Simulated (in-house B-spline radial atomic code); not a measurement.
Whole-atom quantities along the 20-electron series, configuration [Ar] 3d2. Breit and QED terms are first order and not part of the total energy; the density at the nucleus is averaged over the nuclear charge. Computed with a B-spline radial code for spherical atoms: Dirac-Hartree-Fock, average of the configuration, finite nuclei.

| ion | Z | E/Z² (Eh) | Σ<r²> (bohr²) | n(0)/Z³ (bohr⁻³) | Lamb diamagnetic shielding (ppm) | repulsion over attraction | Breit energy (eV) | self-energy (eV) | vacuum polarisation (eV) | Dirac less non-relativistic energy (Eh) |
| --- | --- | --- | --- | --- | --- | --- | --- | --- | --- | --- |
| Ac69+ | 89 | -2.5727 | 0.27264 | 6.0525 | 9519.58 | 0.040788 | 761.2 | 792.85 | -179.2 | -1956.15 |
| Th70+ | 90 | -2.5826 | 0.26487 | 6.2822 | 9693.33 | 0.040223 | 791.12 | 831.03 | -190.66 | -2060.68 |
| Pa71+ | 91 | -2.5927 | 0.25737 | 6.6481 | 9871.73 | 0.039662 | 822.05 | 870.95 | -203.19 | -2170.74 |
| U72+ | 92 | -2.6029 | 0.25015 | 6.8766 | 10052.3 | 0.039115 | 853.85 | 912.64 | -216.08 | -2284.8 |
| Np73+ | 93 | -2.6133 | 0.24318 | 7.3081 | 10238.6 | 0.038568 | 886.77 | 956.29 | -230.34 | -2405.25 |
| Pu74+ | 94 | ? | ? | ? | ? | ? | ? | ? | ? | ? |
| Am75+ | 95 | ? | ? | ? | ? | ? | ? | ? | ? | ? |
| Cm76+ | 96 | -2.6455 | 0.2237 | 8.4515 | 10819.9 | 0.036983 | 991.67 | 1099.6 | -278.07 | -2798.25 |
| Bk77+ | 97 | -2.6566 | 0.21764 | 8.9041 | 11023 | 0.036467 | 1028.89 | 1151.75 | -296.21 | -2941.38 |

(1) Fill in the row of Pu74+.

(2) Fill in the row of Am75+.

(3) With what power of Z does the column «Breit energy (eV)» change over this range?

## Answers

(1) E/Z² (Eh): -2.6238; Σ<r²> (bohr²): 0.23646; n(0)/Z³ (bohr⁻³): 7.5677; Lamb diamagnetic shielding (ppm): 10427; repulsion over attraction: 0.038037; Breit energy (eV): 920.59; self-energy (eV): 1001.93; vacuum polarisation (eV): -244.94; Dirac less non-relativistic energy (Eh): -2529.84.

(2) E/Z² (Eh): -2.6345; Σ<r²> (bohr²): 0.22997; n(0)/Z³ (bohr⁻³): 7.9526; Lamb diamagnetic shielding (ppm): 10620.7; repulsion over attraction: 0.037508; Breit energy (eV): 955.54; self-energy (eV): 1049.67; vacuum polarisation (eV): -260.83; Dirac less non-relativistic energy (Eh): -2660.77.

(3) A fit of the logarithm of its size against log Z from Z = 89 to 97 has slope 3.50.

Cost: 18 timed runs behind this needed 0.03 to 0.89 s of wall time each (median 0.24 s), on one thread (processor not recorded).
